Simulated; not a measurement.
B2+, 3 electrons, occupied as [He] 2s1 (the NIST ground configuration). Method: non-relativistic Kohn-Sham, LDA (Slater exchange, Perdew-Zunger correlation), spin-polarised, spherical densities, point nucleus; open shells are filled with parallel spins first; computed with a radial shooting solver on a logarithmic mesh with Libxc functionals.

Local quantities along the radius. ELF = 1/(1 + alpha^2) is the electron localisation function; alpha = (tau - tau_W)/tau_unif compares the Pauli kinetic energy density with that of the uniform gas (summed over spins).

```
   r/bohr * ELF (the largest magnitude, 1, reaches the edge; | marks zero)
  0.02034 |                                                      *
  0.02484 |                                                      *
  0.03059 |                                                      *
  0.03736 |                                                      *
  0.04563 |                                                      *
  0.05574 |                                                      *
  0.06808 |                                                      *
  0.08382 |                                                      *
   0.1024 |                                                      *
    0.125 |                                                      *
   0.1527 |                                                      *
   0.1865 |                                                      *
   0.2297 |                                                      *
   0.2805 |                                                      *
   0.3426 |                                                      *
   0.4185 |                                                     *
   0.5152 |                                        *
   0.6293 |        *
   0.7686 |  *
   0.9388 |          *
    1.147 |                                              *
    1.412 |                                                      *
    1.724 |                                                      *
    2.106 |                                                      *
    2.572 |                                                      *
    3.142 |                                                      *
    3.869 |                                                      *
    4.725 |                                                      *
    5.771 |                                                      *
```

On this mesh the ELF has minima near r = 0.77 bohr, which separate the shells.

The calculation behind this took 0.05 s of wall time on one thread (processor not recorded).
